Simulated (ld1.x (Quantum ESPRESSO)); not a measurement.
LDA (PZ) TM dataset for Yb (Z = 70), scalar-relativistic all-electron reference.

ld1.x (Quantum ESPRESSO) 7.5 input, shortened:

```
&input
   title='Yb', zed=70., rel=1, dft='PZ', iswitch=3,
   config='[Xe] 4f13 5d1 6s0 6p0'
 /
 &inputp
   pseudotype=2, tm=.true., lloc=-2, rcloc=1.45,
   nlcc=.true., rcore=0.50
 /
3
5S  1  0   2.00   0.00  1.70  1.70  0.0
5P  2  1   6.00   0.00  2.30  2.30  0.0
5D  3  2   1.00   0.00  0.60  0.60  0.0
 &test
   configts(1)='5s2 5p6 5d1 6s0 6p0'
 /
```

(1) Does this generation succeed?

## Answers

(1) No. ld1.x (Quantum ESPRESSO) 7.5 stopped with "run_pseudo: Errors in PS-KS equation": the pseudo-atom solver did not find the valence states with the expected number of nodes, which is the usual sign of a ghost state. The 5d radius of 0.60 bohr lies inside the outermost node of the all-electron wave at 0.70 bohr. Before that it printed "Warning: n=3, l=2 expected 0 nodes, found 1".

The run behind this lasted 0.56 s of wall time on one thread (processor not recorded).
